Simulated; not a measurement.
Reactions of FH$_{7}$OSi$_{3}$ (`O[Si](F)([SiH3])[SiH3]`).

Computed with an electronic-structure code on PBE0-D4/def2-TZVP structures; ΔE is electronic, products minus reactants. CBS: MP2 limit from def2 TZ/QZ plus the TZ coupled-cluster correction, frozen cores. This one scheme is used for every species. DFT in def2-TZVPP. B3LYP here is the variant with VWN-RPA as its local correlation; programs differ in this. One conformer a species, not always the lowest. Close contacts that the SMILES don't draw, and that count in the energies: H···Al 1.98 Å in `[CH3][AlH][SiH2]S[SiH3]`.

| reaction | B2PLYP (eV) | ωB97M-V (eV) | r2SCAN-D4 (eV) | B3LYP-D4 (eV) |
| --- | --- | --- | --- | --- |
| `O[Si](F)([SiH3])[SiH3]` + `OC(F)[SiH3]` → `FC([SiH3])O[SiH3]` + `O[SiH](F)[SiH3]` | -0.98 | -0.94 | -0.84 | -0.90 |
| `O[Si](F)([SiH3])[SiH3]` + `NC(=O)S` → `O=C(S)N[SiH3]` + `O[SiH](F)[SiH3]` | -0.65 | -0.64 | -0.53 | -0.57 |
| `O[Si](F)([SiH3])[SiH3]` → `O[SiH2][SiH2][SiH2]F` | 0.16 | 0.17 | 0.19 | 0.19 |
| `O[Si](F)([SiH3])[SiH3]` + H₂S → `O[Si]([SiH3])([SiH3])S` + H–F | 0.82 | 0.76 | 0.73 | 0.76 |
| `O[Si](F)([SiH3])[SiH3]` → `O[SiH](F)[SiH3]` + `[SiH2]` | 2.30 | 2.29 | 2.64 | 2.37 |
| `O[Si](F)([SiH3])[SiH3]` + `[CH3][AlH][SiH2]S` → `[CH3][AlH][SiH2]S[SiH3]` + `O[SiH](F)[SiH3]` | -0.84 | -0.95 | -0.91 | -0.82 |
| `O[Si](F)([SiH3])[SiH3]` + CH₄ → `C[Si](F)([SiH3])[SiH3]` + H₂O | 1.14 | 1.08 | 1.09 | 1.11 |
| `O[Si](F)([SiH3])[SiH3]` + H₂S → `O[Si](F)([SiH3])S` + SiH₄ | -0.86 | -0.88 | -0.83 | -0.81 |
| `O[Si](F)([SiH3])[SiH3]` + HCl → `F[Si]([SiH3])([SiH3])Cl` + H₂O | 0.01 | -0.03 | -0.04 | -0.02 |
| `O[Si](F)([SiH3])[SiH3]` + HCl → `O[Si](F)([SiH3])Cl` + SiH₄ | -1.33 | -1.35 | -1.28 | -1.26 |

Q: Give the CCSD(T)/CBS values in the same order. (Estimate.)

A: the program gave: -0.93, -0.65, 0.15, 0.69, 2.36, -0.92, 1.04, -0.84, -0.06, -1.28 eV.

Largest T1 diagnostic: 0.015, for `NC(=O)S`.

Wall times of runs on species here (2 to 14 atoms): PBE0-D4/def2-TZVPP single point (21 runs), 0.15 to 5 s each on 2 to 4 threads, plus one NVIDIA H100 GPU for one of the runs; CCSD(T)/def2-TZVPP single point (21 runs), 0.25 s to 14 min each on 2 to 4 threads, plus one NVIDIA H100 GPU for one of the runs. They ran on various AMD EPYC, Arm Neoverse and Intel Xeon processors (where recorded). Some hosts and some GPUs were shared, so the times are rough. The program was a development build.
